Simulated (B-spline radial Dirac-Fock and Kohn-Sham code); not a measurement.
**Successive ionisation energies of francium: Dirac-Fock against NIST**

Model: Dirac-Fock energy differences between relaxed states, corrected for Breit and QED terms. Program: a radial finite-basis atomic code. Each value is the difference of the configuration-average energies of two neighbouring ions in their tabulated ground configurations. The model has no electron correlation. NIST's values refer to the lowest levels; many for high charge states are themselves semi-empirical or theoretical. Where a p, d or f shell is open in either ion the computed value averages over both j values and all terms, while the table refers to the lowest levels; that difference holds spin-orbit splitting (largest in heavy or highly charged ions), term energies where several electrons share open shells, and correlation, and it can reach 10 % or more.

```
  ion      configuration  computed (eV)  NIST (eV)            kind  NIST − computed (eV)
Fr⁵⁰⁺           [Kr] 4d1         2746.7   2774 ± 4     theoretical                +27.30
Fr⁵¹⁺  [Ar] 3d10 4s2 4p6         3123.6   3049 ± 4     theoretical                -74.61
Fr⁵²⁺  [Ar] 3d10 4s2 4p5         3193.7   3115 ± 4     theoretical                -78.65
Fr⁵³⁺  [Ar] 3d10 4s2 4p4         3264.2   3190 ± 5     theoretical                -74.17
Fr⁵⁴⁺  [Ar] 3d10 4s2 4p3         3335.2   3257 ± 5     theoretical                -78.16
Fr⁵⁵⁺  [Ar] 3d10 4s2 4p2         3406.6   3556 ± 5     theoretical               +149.38
Fr⁵⁶⁺  [Ar] 3d10 4s2 4p1         3478.5   3635 ± 5     theoretical               +156.45
Fr⁵⁷⁺      [Ar] 3d10 4s2         3827.9   3828 ± 6     theoretical                 +0.06
Fr⁵⁸⁺      [Ar] 3d10 4s1         3906.0   3907 ± 4  semi-empirical                 +0.97
Fr⁵⁹⁺          [Ar] 3d10         6423.4   6365 ± 7     theoretical                -58.41
Fr⁶⁰⁺           [Ar] 3d9         6583.7  6516 ± 10     theoretical                -67.72
Fr⁶¹⁺           [Ar] 3d8         6745.6  6678 ± 12     theoretical                -67.62
Fr⁶²⁺           [Ar] 3d7         6909.1  6849 ± 15     theoretical                -60.10
Fr⁶³⁺           [Ar] 3d6         7074.2  7013 ± 19     theoretical                -61.18
Fr⁶⁴⁺           [Ar] 3d5         7240.8  7172 ± 24     theoretical                -68.84
Fr⁶⁵⁺           [Ar] 3d4         7409.1  7500 ± 30     theoretical                +90.92
Fr⁶⁶⁺           [Ar] 3d3         7578.9  7670 ± 40     theoretical                +91.09
Fr⁶⁷⁺           [Ar] 3d2         7750.3  7850 ± 40     theoretical                +99.67
Fr⁶⁸⁺           [Ar] 3d1         7923.3  8020 ± 50     theoretical                +96.67
```

**Question.** Where in this range is the largest relative jump, and why?

**Answer.** From Fr⁵⁸⁺ (3906.0 eV) to Fr⁵⁹⁺ (6423.4 eV), a factor of 1.64. The configuration goes from [Ar] 3d10 4s1 to [Ar] 3d10, so the next electron comes out of a deeper subshell.
